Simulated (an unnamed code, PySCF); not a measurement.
Gas-phase reaction in SMILES: C=N[CH2-] → [CH-]1CN1
Structures are relaxed separately at B3LYP-D3(BJ)/def2-TZVP in the unnamed code, one conformer each, not searched for the lowest.

Wanted: isomerisation energy (enthalpy at 298 K, with B3LYP-D3(BJ) rigid-rotor harmonic-oscillator terms from PySCF), in kcal/mol. Cores are frozen in the correlated levels unless marked. Spin-orbit coupling is left out. Non-relativistic. Anions need diffuse functions: aug- sets have them; def2-D sets add few; the other sets have none. CBS marks a two-point X^-3 extrapolation of the correlation energy; Hartree-Fock from the larger set. The bracket is a focal-point correction in the basis named.

RI-MP2/CBS(aug-cc-pVTZ,aug-cc-pVQZ)+[CCSD(T)-MP2]/aug-cc-pVTZ (unnamed code) gives 33.0 kcal/mol.

Problem. Another calculation gave 37.4 kcal/mol. Which level was it?
(A) LC-wPBE/def2-TZVPD (unnamed code)
(B) BHLYP/def2-TZVPD (unnamed code)
(C) M06-2X/def2-TZVPD (PySCF)
(D) BLYP/def2-TZVPD (unnamed code)

Solution. B, BHLYP/def2-TZVPD (unnamed code). The others give 33.3 (M06-2X), 30.3 (LC-wPBE), 41.8 (BLYP) kcal/mol.
